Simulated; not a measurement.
The numbers below are computed, except where a source is named.
Species: No42+. Configuration: [Kr] 4d10 4f14 (the NIST ground configuration). Level of theory: scalar-relativistic Kohn-Sham, SCAN, spin-polarised, spherical densities, finite nucleus; meta-GGA in the generalised Kohn-Sham scheme; Fermi nuclear charge, rms radius 5.9 fm (estimated from 0.836 A^(1/3) + 0.57 fm) (a radial shooting solver on a logarithmic mesh with Libxc functionals).

Normalised radial functions P(r) = r R(r), r in bohr:

r,4p
0.0006368,0.0086
0.0008225,0.0128
0.001063,0.0190
0.001373,0.0283
0.001773,0.0420
0.002272,0.0615
0.002935,0.0905
0.003791,0.1323
0.004897,0.1915
0.006326,0.2732
0.008171,0.3818
0.01056,0.5183
0.01363,0.6755
0.01761,0.8300
0.02275,0.9347
0.02916,0.9183
0.03766,0.6938
0.04865,0.2037
0.06284,-0.4920
0.08118,-1.1338
0.1049,-1.3013
0.1355,-0.6639
0.175,0.6277
0.226,1.8337
0.292,2.1772
0.3771,1.5932
0.4833,0.7621
0.6243,0.2136
0.8064,0.0317
1.042,0.0021
1.346,0.0001

4p: eigenvalue -2968.5 eV, 2 radial nodes at r = 0.0527, 0.156 bohr, <r> = 0.290 bohr, 90 % of the charge inside 0.417 bohr.

Empty levels of this run are not shown, since the potential may be unsettled where no density lies.

The calculation behind this took 0.23 s (wall time) on one thread (processor not recorded).
